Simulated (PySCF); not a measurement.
Choosing a molecule for a target property.

All species are isolated and taken at one optimised geometry, non-relativistic unless stated. Electronic properties by PySCF.

Dipoles, sizes and rotational constants follow the conformer. The torsions of the flexible species, by atom-mapped SMILES:
- `[CH3:1][C:2]1=[CH:3][P@:4](=[NH:5])([CH2:6][OH:7])[CH:8]=[C:9]1[SiH3:10]`: C3–P4–C6–O7 172°, H–O7–C6–P4 -37°
- `[CH3:1][O:2][c:3]1[n:4][cH:5][o:6][c:7]1[CH3:8]`: C1–O2–C3–N4 0°
- `[CH3:1][O:2][C@@H:3]([CH2:4][CH:5]([CH3:6])[CH3:7])[C:8](=[O:9])[Cl:10]`: C1–O2–C3–C4 170°, O2–C3–C4–C5 -64°, C3–C4–C5–C6 166°, O2–C3–C8–O9 -12°
- `[CH:1]#[C:2][c:3]1[cH:4][cH:5][c:6]([C:7]([CH3:8])=[O:9])[p:10][cH:11]1`: C5–C6–C7–C8 -1°

The conformers of `C[C@@H](F)C[SiH]1O[SiH2]O[SiH2]O1` aren't listed.

Problem. Wanted: HOMO energy above -7 eV (PBE0/pcSseg-1) and HOMO–LUMO gap above 4.5 eV (PBE0/pcSseg-1), at GFN2-xTB geometries. Which candidate meets both?
A. `O=C(C)c1ccc(C#C)cp1`
B. `C[C@@H](F)C[SiH]1O[SiH2]O[SiH2]O1`
C. `Cc1pc(Cl)ccc1C#N`
D. `COc1ncoc1C`
E. `CO[C@@H](CC(C)C)C(=O)Cl`
F. `CC1=C[P@](=N)(CO)C=C1[SiH3]`

Solution. D. Computed values:
```csv
species,HOMO energy,HOMO–LUMO gap
C[C@@H](F)C[SiH]1O[SiH2]O[SiH2]O1,-8.13 eV,8.86 eV
CO[C@@H](CC(C)C)C(=O)Cl,-7.92 eV,6.84 eV
Cc1pc(Cl)ccc1C#N,-7.63 eV,5.17 eV
O=C(C)c1ccc(C#C)cp1,-7.29 eV,4.71 eV
CC1=C[P@](=N)(CO)C=C1[SiH3],-6.52 eV,4.31 eV
COc1ncoc1C,-6.08 eV,6.17 eV
```

Run times: 6 timed runs behind this (PBE0/pcSseg-1 NMR shielding; inputs of 15 to 23 atoms) took 29 s to 2.3 min of wall time each (median 64 s), on one thread of Arm Neoverse N1 or Arm Neoverse V1 (where recorded). Some hosts were shared with other jobs, which can slow a run.
